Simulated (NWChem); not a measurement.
System: In$_{2}$F$_{6}$; SMILES of its parts [In]([F])([F])[F].[F][In]([F])[F]

Here is an NWChem input.

```
start job
memory heap 200 mb stack 900 mb global 1100 mb
geometry units angstroms noautoz
  In     0.000000     1.670061     0.000000
  In     0.000000    -1.670061     0.000000
  F      0.000000     0.000000     1.332711
  F      1.788700     2.450050     0.000004
  F     -1.788700     2.450050    -0.000004
  F      0.000000     0.000000    -1.332711
  F      1.788700    -2.450050    -0.000004
  F     -1.788700    -2.450050     0.000004
end
basis spherical
  In library def2-svp
  F library def2-svp
end
ecp
  In library def2-ecp
end
dft
  xc m05-2x
  iterations 150
  mulliken
end
task dft energy
```

The geometry was optimised at PBE-D3(BJ)/def2-SVP. Not confirmed as a minimum by frequencies. def2 effective core potentials on In; no spin-orbit coupling.

Predict the main results of this run. (M05-2X/def2-SVP with def2 effective core potentials on In.) Quantities: energy (Ha); highest occupied level (eV); orbital gap (eV).


| Property | Value |
|---|---|
| energy (Ha) | -978.86 |
| highest occupied level (eV) | -13.20 |
| orbital gap (eV) | 10.41 |
